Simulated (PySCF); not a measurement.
A PySCF script (with the pyscf-properties extension) for the NMR shieldings of SMILES CN[Si](C)(C)[SiH2][SiH2]F, C3H14FNSi3, on a GFN2-xTB geometry:

```python
import basis_set_exchange as bse
import numpy as np
from pyscf import gto, dft
from pyscf.prop import nmr

atoms = """
C    -2.761635    1.068030    0.015100
N    -1.989307   -0.002430   -0.566821
Si   -0.400370   -0.434333   -0.035039
C    -0.324869   -1.083300    1.769724
C     0.116284   -1.849100   -1.198586
Si    0.977634    1.438327   -0.234810
Si    3.234321    0.954174   -0.263862
F     3.376472   -0.533014    0.374290
H    -3.462982    1.470955   -0.718288
H    -3.330246    0.748093    0.896292
H    -2.083579    1.864219    0.317227
H    -2.581983   -0.722075   -0.953400
H    -0.926280   -1.979458    1.905563
H     0.693589   -1.328932    2.057830
H    -0.690374   -0.336723    2.470716
H    -0.513123   -2.725972   -1.081336
H     0.069245   -1.547585   -2.239859
H     1.136390   -2.151970   -0.988899
H     0.687446    2.266964   -1.420323
H     0.737384    2.394917    0.868510
H     4.139221    1.725484    0.585986
H     3.886351    0.783112   -1.560864
"""
names = dict.fromkeys(["C", "N", "Si", "F", "H"], "pcSseg-1")
basis = {el: gto.basis.parse(bse.get_basis(n, elements=[el], fmt="nwchem")) for el, n in names.items()}
mol = gto.M(atom=atoms, basis=basis, charge=0, verbose=0)
mf = dft.RKS(mol, xc="PBE0")
mf.grids.level = 2
mf.grids.alignment = dft.numint.BLKSIZE   # the property module wants whole blocks of grid points
mf.conv_tol = 1e-9
mf.kernel()

calc = nmr.RKS(mf)   # GIAO
C = mf.mo_coeff
Co = C[:, mf.mo_occ > 0]
resp = mf.gen_response(singlet=True, hermi=2)
def vind(x):   # induced exchange potential for any number of trial vectors
    d = np.einsum("pi,xij,qj->xpq", C, 2 * x.reshape(-1, C.shape[1], Co.shape[1]), Co, optimize=True)
    return np.einsum("xpq,pi,qj->xij", resp(d - d.transpose(0, 2, 1)), C, Co, optimize=True).ravel()
mo1, _ = nmr.rhf.solve_mo1(calc, with_cphf=vind)
sigma = calc.kernel(mo1)
for i, s in enumerate(sigma):   # ppm
    w = np.linalg.eigvalsh((s + s.T) / 2)
    print("%2d %-2s iso %8.1f  s11 %8.1f  s22 %8.1f  s33 %8.1f" % (i, mol.atom_pure_symbol(i), w.mean(), *w))
```

**Question.** What are the results?

**Answer.** 
```
 0 C  iso    154.0  s11    132.0  s22    144.4  s33    185.7
 1 N  iso    240.0  s11    207.7  s22    240.9  s33    271.4
 2 Si iso    350.7  s11    315.3  s22    342.9  s33    394.0
 3 C  iso    181.4  s11    167.1  s22    182.3  s33    194.8
 4 C  iso    186.5  s11    178.0  s22    187.3  s33    194.3
 5 Si iso    482.4  s11    457.3  s22    486.9  s33    503.0
 6 Si iso    331.9  s11    234.6  s22    320.4  s33    440.7
 7 F  iso    434.4  s11    372.5  s22    462.6  s33    468.2
 8 H  iso     28.8  s11     23.6  s22     26.3  s33     36.4
 9 H  iso     28.8  s11     23.5  s22     26.7  s33     36.1
10 H  iso     29.2  s11     24.4  s22     29.4  s33     33.9
11 H  iso     31.8  s11     21.9  s22     31.5  s33     41.9
12 H  iso     31.6  s11     27.6  s22     28.5  s33     38.8
13 H  iso     31.6  s11     27.1  s22     30.0  s33     37.7
14 H  iso     31.1  s11     27.3  s22     29.4  s33     36.6
15 H  iso     31.4  s11     27.2  s22     28.8  s33     38.3
16 H  iso     31.4  s11     27.5  s22     28.6  s33     38.1
17 H  iso     31.4  s11     26.5  s22     29.6  s33     38.2
18 H  iso     28.6  s11     25.0  s22     26.3  s33     34.5
19 H  iso     28.2  s11     24.9  s22     26.5  s33     33.3
20 H  iso     25.9  s11     22.2  s22     24.5  s33     30.9
21 H  iso     26.0  s11     22.6  s22     24.5  s33     30.7
```

These numbers come from an equivalent density-fitted implementation of the same equations, which agrees with the script to about 0.01 ppm for H and up to a few tenths of a ppm for heavy atoms, so last digits may differ.

**Question.** Turn these shieldings into chemical shifts. Chemical shifts δ = σref − σ; ¹³C (σref 186.93), ²⁹Si (σref 349.16), ¹H (σref 31.72) against TMS; ¹⁵N (σref 267.73) vs NH3; ¹⁹F (σref 170.95) against CFCl3, all at this level.

**Answer.** Averaging equivalent atoms: C 0: 32.9; C 3/4: 3.0; N 1: 27.7; Si 6: 17.3; Si 2: -1.6; Si 5: -133.2; F 7: -263.5; H 20/21: 5.80; H 18/19: 3.30; H 8/9/10: 2.80; H 12/13/14/15/16/17: 0.28; H 11: -0.04 ppm. Unscaled 19F shifts against computed CFCl3 carry errors that often reach 10 to 50 ppm. Experimental scales use liquid or dissolved standards, which lie at an offset from isolated NH3 (liquid NH3: subtract about 20 ppm).

Size and cost of the density-fitted run: 227 basis functions, 53 s wall time on 1 thread of an Arm Neoverse V1, shared host; peak memory 1 GiB.
